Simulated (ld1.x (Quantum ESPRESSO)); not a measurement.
## Building the PAW potential for Ru (LDA (PZ), non-relativistic).

- Element: ruthenium (Ru)
- Generator: ld1.x (Quantum ESPRESSO) 7.5
- Type: PAW
- Functional: LDA (PZ)
- Relativity: non-relativistic
- Frozen core: [Ar] 3d10
- Valence charge: 16
- Reference configuration: 4s2 4p6 4d7 5s0 5p0 (charge +1)
- Partial waves: 4s (bound): rcut 1.35, rcutus 2.40 bohr; 5s (bound, empty): rcut 1.35, rcutus 2.40 bohr; 4p (bound): rcut 1.50, rcutus 1.80 bohr; 5p (bound, empty): rcut 1.50, rcutus 1.80 bohr; 4d (bound): rcut 1.10, rcutus 1.50 bohr; 4d channel at 3.65 Ry: rcut 1.10, rcutus 1.50 bohr
- Local potential: all-electron potential smoothed inside 1.75 bohr (lloc = -1)
- Core correction: Bessel-smoothed model core inside 1.40 bohr
- Augmentation charge: GAUSS, radius 1.15 bohr

Calculated quality:

| Property | Result |
| --- | --- |
| Configuration tests | test run stopped at test 3 of 9 (negative rho), 1 before it not solved; not counted: 4s2 4p6 4d6 5s0 5p0 (solver errors, printed error -32.1 eV) |
| Lowest eigenvalue of the overlap operator | -1.05 (p channel); it is negative, so in a basis up to 400 Ry S is not positive definite and the file is unfit for use |

The ghost test of this file was not conclusive. Its overlap operator is not positive definite in a basis up to 400 Ry (lowest eigenvalue s -0.04, p -1.05), so the file is unfit for use: the generalised eigenproblem breaks down once the basis is large enough, and its test numbers describe a broken file.

Generation and tests took about 1.1 s on one core of a shared server CPU.
